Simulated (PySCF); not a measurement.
Ligand series L-Ag-X. All species are isolated molecules in the gas phase. One relaxed conformer stands for each flexible species; it need not be the lowest. Multiplicities are imposed; where one is given, others were not computed.

The LUMO from two functionals at the same geometries (r2SCAN-D4/def2-SVP), both in PySCF: PBE-D3(BJ)/def2-TZVP and B3LYP-D3(BJ)/def2-TZVP. B3LYP has the VWN-RPA correlation part, as in Gaussian. 

```csv
species,PBE-D3(BJ)/def2-TZVP (eV)
"L = CO, X = OH",-3.20
"L = NH3, X = F",-1.82
"L = CNH, X = CN ([Ag(CNH)(CN)])",-3.01
"L = C2H4, X = OH ([Ag(C2H4)(OH)])",-2.39
```

**Question.** What does B3LYP-D3(BJ)/def2-TZVP give for each?

**Answer.** 
- L = CO, X = OH: -2.58
- L = NH3, X = F: -1.38
- L = CNH, X = CN ([Ag(CNH)(CN)]): -2.30
- L = C2H4, X = OH ([Ag(C2H4)(OH)]): -1.78
Over these rows, drawn at random from the members with no instability flagged (it was tested for open shells, ions and some series alone), PBE minus B3LYP-D3(BJ): mean -0.60 eV, from -0.71 eV to -0.44 eV.
